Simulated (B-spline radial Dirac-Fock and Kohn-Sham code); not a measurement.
## Ds: scattering cross sections and density moments

System: the Ds atom, [Rn] 5f14 6d9 7p1 (not the ground configuration).

These are calculated numbers from a radial atomic solver; the model is configuration-average Dirac-Fock orbitals.

| Quantity | Value |
| --- | --- |
| Sum of ⟨r⟩ | 62.79 bohr |
| Sum of ⟨r²⟩ | 97.24 bohr² |
| Sum of ⟨1/r⟩ | 1123.3 per bohr |
| Langevin diamagnetic susceptibility | -77.0 × 10⁻⁶ cm³/mol |
| Lamb shielding (α²/3)Σ⟨1/r⟩ | 19940 ppm |

Coherent scattering is the Thomson cross section weighted by f₀², without anomalous dispersion; incoherent scattering is Klein-Nishina weighted by S. The Lamb formula is the non-relativistic shielding expression. Electron correlation is left out.

| hν (keV) | coherent (b) | incoherent (b) | incoherent per electron (b) |
| --- | --- | --- | --- |
| 2 | 7155 | 4.008 | 0.0364 |
| 8.0478 | 3856 | 16.06 | 0.146 |
| 10 | 3242 | 18.95 | 0.172 |
| 20 | 1632 | 29.39 | 0.267 |
| 30 | 988.5 | 35.30 | 0.321 |
| 50 | 481.3 | 40.95 | 0.372 |
| 200 | 50.38 | 40.31 | 0.366 |
| 1000 | 2.649 | 22.86 | 0.208 |

Incoherent scattering overtakes coherent scattering between 200 and 1000 keV.
